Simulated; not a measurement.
Input (HF/def2-TZVP):

Input:
```yaml
crystal:
  periodic: [false, false, false]
  atoms:
    - {symbol: Sn, position_ang: [-0.01876508, 0.00590303, 0.48822962]}
    - {symbol: Cl, position_ang: [1.34296491, 1.56781976, -0.68648957]}
    - {symbol: Cl, position_ang: [-1.28777351, -1.58518162, -0.74947989]}
basis:
  gaussian:
    orbitals: def2-TZVP
hamiltonian:
  xc: {name: HF}
magnetization: {spin_polarized: true, initial_magnetization: 2}
relax: {f_tol: 0.003, max_steps: 100}
```

End of the output:

```
reference -30814.70016113 eV, -1132.4193439676 hartree; 29, 27 occupied and 95, 97 virtual orbitals, 1008 factors
relax step   2: F+E_penalty+E_count = -30814.70016113 eV  Δ(F+E_penalty+E_count) = -3.632e-2 eV  max|allowed force component| = 2.417e-1 eV/Å  Δτ_max = 0.0824 Å  (36 SCF iters, accepted)
these checks for a lower state are left out or cut short: starts, cluster_reference, orbital_swaps, neighbouring_geometries, increment
integrals: 0.07 GiB planned
1008 factors; integrals over basis functions are off by at most 2.7e-4 eV
mean field: 0.55 GiB planned
mean field -30814.70307209 eV, -1132.4194509433 hartree, gradient 7.6e-5 eV, S^2 2.012862; 0 other end points of the search recorded, 0 dependent functions left out
the calculation of the forces begins
reference -30814.70307209 eV, -1132.4194509433 hartree; 29, 27 occupied and 95, 97 virtual orbitals, 1008 factors
relax step   3: F+E_penalty+E_count = -30814.70307209 eV  Δ(F+E_penalty+E_count) = -2.911e-3 eV  max|allowed force component| = 1.084e-2 eV/Å  Δτ_max = 0.0191 Å  (32 SCF iters, accepted)
these checks for a lower state are left out or cut short: starts, cluster_reference, orbital_swaps, neighbouring_geometries, increment
integrals: 0.07 GiB planned
1008 factors; integrals over basis functions are off by at most 2.7e-4 eV
mean field: 0.55 GiB planned
mean field evaluation 32: about -30814.7031 eV, gradient 5.0e-5 eV
mean field -30814.70307944 eV, -1132.4194512135 hartree, gradient 5.0e-5 eV, S^2 2.012852; 0 other end points of the search recorded, 0 dependent functions left out
the calculation of the forces begins
reference -30814.70307944 eV, -1132.4194512135 hartree; 29, 27 occupied and 95, 97 virtual orbitals, 1008 factors
relax step   4: F+E_penalty+E_count = -30814.70307944 eV  Δ(F+E_penalty+E_count) = -7.351e-6 eV  max|allowed force component| = 1.241e-4 eV/Å  Δτ_max = 0.0014 Å  (25 SCF iters, accepted)
integrals: 0.07 GiB planned
1008 factors; integrals over basis functions are off by at most 2.7e-4 eV
mean field: 0.55 GiB planned
mean field -30814.70307944 eV, -1132.4194512135 hartree, gradient 5.0e-5 eV, S^2 2.012852; 1 other end points of the search recorded, 0 dependent functions left out
the calculation of the forces begins
reference -30814.70307944 eV, -1132.4194512135 hartree; 29, 27 occupied and 95, 97 virtual orbitals, 1008 factors
Total energy: -30814.70307944 eV, -1132.4194512135 hartree
Atom 0 at    -0.019751     0.006213     0.513877 Å, force    -0.000005     0.000002     0.000124 eV/Å
Atom 1 at     1.289474     1.502963    -0.700606 Å, force    -0.000063    -0.000079    -0.000064 eV/Å
Atom 2 at    -1.233296    -1.520635    -0.761011 Å, force     0.000068     0.000078    -0.000060 eV/Å
Dipole moment:    -0.019312     0.006075     0.502461 e Å
```
